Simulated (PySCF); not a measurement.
Molecule: Ethylchlorosilane, C2H7ClSi.

Geometry:
```csv
atom,x (Å),y (Å),z (Å)
C1,-1.468,0.028,-0.034
C2,-0.108,-0.646,-0.198
Si3,1.330,0.483,0.207
Cl4,3.110,-0.548,-0.079
H5,-1.570,0.906,-0.692
H6,-1.630,0.373,1.000
H7,-2.291,-0.660,-0.280
H8,0.034,-1.007,-1.231
H9,-0.025,-1.536,0.448
H10,1.346,1.680,-0.684
H11,1.283,0.934,1.629
```

Spin–spin couplings on one PBE0-D3(BJ)/def2-SVP geometry, PySCF 2.14.0 with density-fitted response routines, gas phase, non-relativistic, equivalent pairs averaged (spin–dipole term only in couplings to heteroatoms); isotopes ²⁹Si, ¹H, ¹³C; functional B3LYP.

How do the couplings (Hz) change with the basis set? Times are CPU seconds on shared hosts with different chips, so compare them loosely. Far from the basis limit: 6-31G*, pcJ-0, def2-TZVP, cc-pVTZ.

Results:


```tsv
basis set	functions	¹J(Si3,H10)	¹J(C1,H5)	¹J(C2,H8)	¹J(C2,Si3)	¹J(C1,C2)	²J(H8,H9)	²J(H5,H6)	core-s
6-31G*	78	-197.9	142.7	141.6	-65.2	45.6	-16.8	-15.8	5.3
pcJ-0	81	-230.8	114.8	113.9	-40.1	24.5	-15.5	-14.1	5.1
def2-TZVP	178	-185.4	126.4	123.7	-49.6	31.9	-13.7	-12.4	16
pcJ-1	186	-237.1	134.0	131.5	-56.0	34.4	-16.1	-14.5	16
cc-pVTZ	226	-172.1	119.1	115.8	-45.5	23.4	-13.3	-11.8	23
```

The Fermi-contact term samples the wavefunction at the nucleus, which is why sets with added tight s functions (names with J) are made for couplings.

Hardware used for the timed runs behind this: one thread of Arm Neoverse V1 (where recorded). Some machines were shared with other jobs.
